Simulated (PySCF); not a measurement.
PySCF input file for Si(F)(Me)2(SH) (C₂H₇FSSi), SMILES C[Si](F)(C)S, PBE/def2-TZVP. The structure is a stationary point at B3LYP-D3(BJ)/def2-SVP. One conformer was computed; it need not be the lowest.

```python
import numpy as np
from pyscf import gto, scf, dft, lo
from pyscf.data import radii
from pyscf.prop.polarizability import rks as pol

mol = gto.M(
    atom='''
    C     1.56157796   -0.13228655   -1.25509614
    Si    0.12193119   -0.31366836   -0.08249476
    C    -1.25813786   -1.34575855   -0.79717503
    F     0.65875672   -1.04707807    1.27550137
    S    -0.58907183    1.60254821    0.62204961
    H     1.25644910    0.40281156   -2.16925576
    H     2.37704569    0.43736655   -0.78375455
    H     1.94918891   -1.12072645   -1.55246210
    H    -2.06823521   -1.47342381   -0.06295936
    H    -1.68306682   -0.86436087   -1.69318526
    H    -0.88806367   -2.34240206   -1.08946202
    H    -0.97465631    2.00329375   -0.61267323
    ''',
    basis='def2-TZVP',
    charge=0,
    spin=0,
    max_memory=1600,
    verbose=4,
)
mf = dft.RKS(mol, xc='pbe').density_fit(auxbasis='def2-universal-jkfit')
mf.grids.level = 3
mf.conv_tol = 1e-10
mf.max_cycle = 100
mf.kernel()
mf.analyze()

# [left out here: the lines that compute and print the populations, bond orders and multipoles]
```

It prints:

```
PySCF version 2.14.0

[INPUT] verbose = 4
[INPUT] num. atoms = 12
[INPUT] num. electrons = 58
[INPUT] charge = 0
[INPUT] spin (= nelec alpha-beta = 2S) = 0
[INPUT] symmetry False subgroup None
[INPUT] Mole.unit = angstrom
[INPUT] Symbol           X                Y                Z      unit          X                Y                Z       unit  Magmom
[INPUT]  1 C      1.561577960000  -0.132286550000  -1.255096140000 AA    2.950954666557  -0.249985349464  -2.371787964599 Bohr   0.0
[INPUT]  2 Si     0.121931190000  -0.313668360000  -0.082494760000 AA    0.230416555142  -0.592747294341  -0.155892503112 Bohr   0.0
[INPUT]  3 C     -1.258137860000  -1.345758550000  -0.797175030000 AA   -2.377535982346  -2.543115089292  -1.506442480042 Bohr   0.0
[INPUT]  4 F      0.658756720000  -1.047078070000   1.275501370000 AA    1.244869783517  -1.978690783338   2.410348260808 Bohr   0.0
[INPUT]  5 S     -0.589071830000   1.602548210000   0.622049610000 AA   -1.113184426396   3.028377218312   1.175503398793 Bohr   0.0
[INPUT]  6 H      1.256449100000   0.402811560000  -2.169255760000 AA    2.374344688456   0.761203528209  -4.099299280535 Bohr   0.0
[INPUT]  7 H      2.377045690000   0.437366550000  -0.783754550000 AA    4.491965339678   0.826502995546  -1.481081448382 Bohr   0.0
[INPUT]  8 H      1.949188910000  -1.120726450000  -1.552462100000 AA    3.683433204939  -2.117866051056  -2.933728187767 Bohr   0.0
[INPUT]  9 H     -2.068235210000  -1.473423810000  -0.062959360000 AA   -3.908398108082  -2.784367466313  -0.118975947378 Bohr   0.0
[INPUT] 10 H     -1.683066820000  -0.864360870000  -1.693185260000 AA   -3.180535339143  -1.633405317091  -3.199656419550 Bohr   0.0
[INPUT] 11 H     -0.888063670000  -2.342402060000  -1.089462020000 AA   -1.678197117476  -4.426498367017  -2.058784840915 Bohr   0.0
[INPUT] 12 H     -0.974656310000   2.003293750000  -0.612673230000 AA   -1.841833491479   3.785676534553  -1.157784608553 Bohr   0.0

nuclear repulsion = 304.245264222176
[...]
MO #169 energy= 3.2839557568602    occ= 0
MO #170 energy= 3.30065802992959   occ= 0
MO #171 energy= 3.31466043931479   occ= 0
MO #172 energy= 3.33534404323004   occ= 0
MO #173 energy= 3.43122624170576   occ= 0
MO #174 energy= 3.45629819975299   occ= 0
MO #175 energy= 3.48566847980916   occ= 0
MO #176 energy= 3.51694305798054   occ= 0
MO #177 energy= 3.51898942001334   occ= 0
MO #178 energy= 3.54226760743587   occ= 0
MO #179 energy= 3.65669471730636   occ= 0
MO #180 energy= 3.97176318396212   occ= 0
MO #181 energy= 4.1209599958388    occ= 0
MO #182 energy= 4.12899070192925   occ= 0
MO #183 energy= 4.1343778946933    occ= 0
MO #184 energy= 4.1484856010446    occ= 0
MO #185 energy= 4.26744613422424   occ= 0
MO #186 energy= 4.27280176114361   occ= 0
MO #187 energy= 6.1363018648569    occ= 0
MO #188 energy= 6.22114419648484   occ= 0
MO #189 energy= 6.35611517658384   occ= 0
MO #190 energy= 6.74141468845767   occ= 0
MO #191 energy= 6.74285574540005   occ= 0
MO #192 energy= 6.7660316558834    occ= 0
MO #193 energy= 6.76685617031513   occ= 0
MO #194 energy= 6.8138170973728    occ= 0
MO #195 energy= 6.8269436339491    occ= 0
MO #196 energy= 7.08268745116215   occ= 0
MO #197 energy= 8.19263666640351   occ= 0
MO #198 energy= 8.19961852295544   occ= 0
MO #199 energy= 8.43120220749544   occ= 0
MO #200 energy= 8.44613321154819   occ= 0
MO #201 energy= 8.58896634923263   occ= 0
MO #202 energy= 8.73698497690393   occ= 0
MO #203 energy= 8.80324004167296   occ= 0
MO #204 energy= 9.02596346055716   occ= 0
MO #205 energy= 11.5773816071689   occ= 0
MO #206 energy= 18.5882160618204   occ= 0
MO #207 energy= 21.9092630555507   occ= 0
MO #208 energy= 21.9168960297868   occ= 0
MO #209 energy= 56.4867335121206   occ= 0
 ** Mulliken pop on meta-lowdin orthogonal AOs  **
 ** Mulliken pop  **
pop of  0 C 1s            1.99985
pop of  0 C 2s            1.09255
pop of  0 C 3s            0.00192
pop of  0 C 4s            0.00305
pop of  0 C 5s            0.00026
pop of  0 C 2px           1.19913
pop of  0 C 2py           1.14036
pop of  0 C 2pz           1.17488
pop of  0 C 3px           0.00227
pop of  0 C 3py           0.00215
pop of  0 C 3pz           0.00161
pop of  0 C 4px           0.00039
pop of  0 C 4py           0.00036
pop of  0 C 4pz           0.00044
pop of  0 C 3dxy          0.00073
pop of  0 C 3dyz          0.00082
pop of  0 C 3dz^2         0.00046
pop of  0 C 3dxz          0.00132
pop of  0 C 3dx2-y2       0.00105
pop of  0 C 4dxy          0.00044
pop of  0 C 4dyz          0.00033
pop of  0 C 4dz^2         0.00039
pop of  0 C 4dxz          0.00014
pop of  0 C 4dx2-y2       0.00019
pop of  0 C 4f-3          0.00020
pop of  0 C 4f-2          0.00066
pop of  0 C 4f-1          0.00028
pop of  0 C 4f+0          0.00013
pop of  0 C 4f+1          0.00027
pop of  0 C 4f+2          0.00058
pop of  0 C 4f+3          0.00026
pop of  1 Si 1s           1.99998
pop of  1 Si 2s           1.99959
pop of  1 Si 3s           0.96072
pop of  1 Si 4s           0.00535
pop of  1 Si 5s           0.00043
pop of  1 Si 2px          1.99981
pop of  1 Si 2py          1.99979
pop of  1 Si 2pz          1.99979
pop of  1 Si 3px          0.68869
pop of  1 Si 3py          0.60827
pop of  1 Si 3pz          0.51549
pop of  1 Si 4px          0.00847
pop of  1 Si 4py          0.01035
pop of  1 Si 4pz          0.01159
pop of  1 Si 5px          0.00123
pop of  1 Si 5py          0.00080
pop of  1 Si 5pz          0.00171
pop of  1 Si 6px          0.00017
pop of  1 Si 6py          0.00010
pop of  1 Si 6pz          0.00018
pop of  1 Si 3dxy         0.01047
pop of  1 Si 3dyz         0.00845
pop of  1 Si 3dz^2        0.00960
pop of  1 Si 3dxz         0.01114
pop of  1 Si 3dx2-y2      0.01037
pop of  1 Si 4dxy         0.00238
pop of  1 Si 4dyz         0.00356
pop of  1 Si 4dz^2        0.00290
pop of  1 Si 4dxz         0.00362
pop of  1 Si 4dx2-y2      0.00219
pop of  1 Si 4f-3         0.00046
pop of  1 Si 4f-2         0.00105
pop of  1 Si 4f-1         0.00037
pop of  1 Si 4f+0         0.00065
pop of  1 Si 4f+1         0.00070
pop of  1 Si 4f+2         0.00104
pop of  1 Si 4f+3         0.00057
pop of  2 C 1s            1.99985
pop of  2 C 2s            1.09252
pop of  2 C 3s            0.00192
pop of  2 C 4s            0.00304
pop of  2 C 5s            0.00026
pop of  2 C 2px           1.19674
pop of  2 C 2py           1.16468
pop of  2 C 2pz           1.15299
pop of  2 C 3px           0.00192
pop of  2 C 3py           0.00252
pop of  2 C 3pz           0.00158
pop of  2 C 4px           0.00046
pop of  2 C 4py           0.00035
pop of  2 C 4pz           0.00038
pop of  2 C 3dxy          0.00124
pop of  2 C 3dyz          0.00087
pop of  2 C 3dz^2         0.00073
pop of  2 C 3dxz          0.00092
pop of  2 C 3dx2-y2       0.00062
pop of  2 C 4dxy          0.00017
pop of  2 C 4dyz          0.00018
pop of  2 C 4dz^2         0.00020
pop of  2 C 4dxz          0.00042
pop of  2 C 4dx2-y2       0.00052
pop of  2 C 4f-3          0.00022
pop of  2 C 4f-2          0.00066
pop of  2 C 4f-1          0.00018
pop of  2 C 4f+0          0.00008
pop of  2 C 4f+1          0.00049
pop of  2 C 4f+2          0.00047
pop of  2 C 4f+3          0.00028
pop of  3 F 1s            1.99995
pop of  3 F 2s            1.84939
pop of  3 F 3s            0.00171
pop of  3 F 4s            0.00051
pop of  3 F 5s            0.00004
pop of  3 F 2px           1.90902
pop of  3 F 2py           1.88912
pop of  3 F 2pz           1.82110
pop of  3 F 3px           0.00264
pop of  3 F 3py           0.00246
pop of  3 F 3pz           0.00128
pop of  3 F 4px           0.00018
pop of  3 F 4py           0.00024
pop of  3 F 4pz           0.00059
pop of  3 F 3dxy          0.00067
pop of  3 F 3dyz          0.00230
pop of  3 F 3dz^2         0.00226
pop of  3 F 3dxz          0.00176
pop of  3 F 3dx2-y2       0.00054
pop of  3 F 4dxy          0.00012
pop of  3 F 4dyz          0.00041
pop of  3 F 4dz^2         0.00039
pop of  3 F 4dxz          0.00031
pop of  3 F 4dx2-y2       0.00009
pop of  3 F 4f-3          0.00001
pop of  3 F 4f-2          0.00005
pop of  3 F 4f-1          0.00008
pop of  3 F 4f+0          0.00004
pop of  3 F 4f+1          0.00005
pop of  3 F 4f+2          0.00003
pop of  3 F 4f+3          0.00001
pop of  4 S 1s            1.99999
pop of  4 S 2s            1.99961
pop of  4 S 3s            1.72910
pop of  4 S 4s            0.00252
pop of  4 S 5s            0.00022
pop of  4 S 2px           1.99987
pop of  4 S 2py           1.99983
pop of  4 S 2pz           1.99982
pop of  4 S 3px           1.78040
pop of  4 S 3py           1.42490
pop of  4 S 3pz           1.33832
pop of  4 S 4px           0.00392
pop of  4 S 4py           0.00565
pop of  4 S 4pz           0.00488
pop of  4 S 5px           0.00029
pop of  4 S 5py           0.00039
pop of  4 S 5pz           0.00036
pop of  4 S 6px           0.00024
pop of  4 S 6py           0.00020
pop of  4 S 6pz           0.00014
pop of  4 S 3dxy          0.00350
pop of  4 S 3dyz          0.00704
pop of  4 S 3dz^2         0.01016
pop of  4 S 3dxz          0.00506
pop of  4 S 3dx2-y2       0.00400
pop of  4 S 4dxy          0.00023
pop of  4 S 4dyz          0.00079
pop of  4 S 4dz^2         0.00019
pop of  4 S 4dxz          0.00034
pop of  4 S 4dx2-y2       0.00023
pop of  4 S 4f-3          0.00046
pop of  4 S 4f-2          0.00031
pop of  4 S 4f-1          0.00016
pop of  4 S 4f+0          0.00013
pop of  4 S 4f+1          0.00026
pop of  4 S 4f+2          0.00027
pop of  4 S 4f+3          0.00053
pop of  5 H 1s            0.85666
pop of  5 H 2s            0.00333
pop of  5 H 3s            0.00230
pop of  5 H 2px           0.00014
pop of  5 H 2py           0.00016
pop of  5 H 2pz           0.00043
pop of  6 H 1s            0.84840
pop of  6 H 2s            0.00422
pop of  6 H 3s            0.00250
pop of  6 H 2px           0.00034
pop of  6 H 2py           0.00016
pop of  6 H 2pz           0.00015
pop of  7 H 1s            0.85541
pop of  7 H 2s            0.00367
pop of  7 H 3s            0.00236
pop of  7 H 2px           0.00017
pop of  7 H 2py           0.00043
pop of  7 H 2pz           0.00010
pop of  8 H 1s            0.84839
pop of  8 H 2s            0.00422
pop of  8 H 3s            0.00250
pop of  8 H 2px           0.00033
pop of  8 H 2py           0.00005
pop of  8 H 2pz           0.00025
pop of  9 H 1s            0.85671
pop of  9 H 2s            0.00332
pop of  9 H 3s            0.00230
pop of  9 H 2px           0.00019
pop of  9 H 2py           0.00016
pop of  9 H 2pz           0.00038
pop of  10 H 1s           0.85533
pop of  10 H 2s           0.00367
pop of  10 H 3s           0.00236
pop of  10 H 2px          0.00014
pop of  10 H 2py          0.00048
pop of  10 H 2pz          0.00007
pop of  11 H 1s           0.87622
pop of  11 H 2s           0.00677
pop of  11 H 3s           0.00136
pop of  11 H 2px          0.00124
pop of  11 H 2py          0.00097
pop of  11 H 2pz          0.00309
 [note: PySCF takes these on meta-Lowdin orbitals]
 ** Mulliken atomic charges  **
charge of    0C =     -0.62747
charge of    1Si =      1.11797
charge of    2C =     -0.62744
charge of    3F =     -0.48734
charge of    4S =     -0.32430
charge of    5H =      0.13699
charge of    6H =      0.14424
charge of    7H =      0.13787
charge of    8H =      0.14425
charge of    9H =      0.13694
charge of   10H =      0.13794
charge of   11H =      0.11035
Dipole moment(X, Y, Z, Debye): -0.31047, -0.32154, -2.71889
Mulliken charges [-0.4512  0.5405 -0.452  -0.2932 -0.315   0.1269  0.1483  0.134   0.1486
  0.127   0.1341  0.1521] spin [0. 0. 0. 0. 0. 0. 0. 0. 0. 0. 0. 0.]
lowdin charges [-0.4456 -0.1399 -0.4456  0.0121  0.1402  0.1354  0.1389  0.1363  0.1389
  0.1354  0.1364  0.0576] spin [0. 0. 0. 0. 0. 0. 0. 0. 0. 0. 0. 0.]
meta_lowdin charges [-0.6275  1.118  -0.6274 -0.4873 -0.3243  0.137   0.1442  0.1379  0.1443
  0.1369  0.1379  0.1104] spin [0. 0. 0. 0. 0. 0. 0. 0. 0. 0. 0. 0.]
IAO charges [-0.7638  1.2737 -0.7638 -0.5226 -0.3363  0.1648  0.1735  0.1661  0.1735
  0.1648  0.1662  0.1038] spin [0. 0. 0. 0. 0. 0. 0. 0. 0. 0. 0. 0.]
bond order C1-Si2: Mayer 0.982, Wiberg (Lowdin) 1.205
bond order Si2-C3: Mayer 0.982, Wiberg (Lowdin) 1.205
bond order Si2-F4: Mayer 1.121, Wiberg (Lowdin) 1.670
bond order Si2-S5: Mayer 1.137, Wiberg (Lowdin) 1.556
bond order C1-H6: Mayer 0.934, Wiberg (Lowdin) 0.894
bond order C1-H7: Mayer 0.945, Wiberg (Lowdin) 0.895
bond order C1-H8: Mayer 0.936, Wiberg (Lowdin) 0.893
bond order C3-H9: Mayer 0.945, Wiberg (Lowdin) 0.895
bond order C3-H10: Mayer 0.934, Wiberg (Lowdin) 0.894
bond order C3-H11: Mayer 0.936, Wiberg (Lowdin) 0.893
bond order S5-H12: Mayer 0.933, Wiberg (Lowdin) 1.009
dipole / D [-0.3105 -0.3215 -2.7189] traceless quadrupole (Buckingham) / D A [[ 0.7593  0.3646  0.1463]
 [ 0.3646 -0.3296 -0.7504]
 [ 0.1463 -0.7504 -0.4297]]
ESP charges [-0.9407  0.8775 -0.9566 -0.2581 -0.3516  0.2341  0.2249  0.2616  0.2293
  0.2397  0.2655  0.1743]
Isotropic polarizability 69.525671461
Polarizability anisotropy 9.22578837595
 [note: PySCF takes this from the diagonal elements alone, so it depends on the axes; the off-diagonal elements here (xy -1.79, xz -3.53, yz 6.78 bohr^3) make the true, rotation-invariant anisotropy much larger]
```

Self-consistency was reached.

Cost: roughly 100 core-seconds.
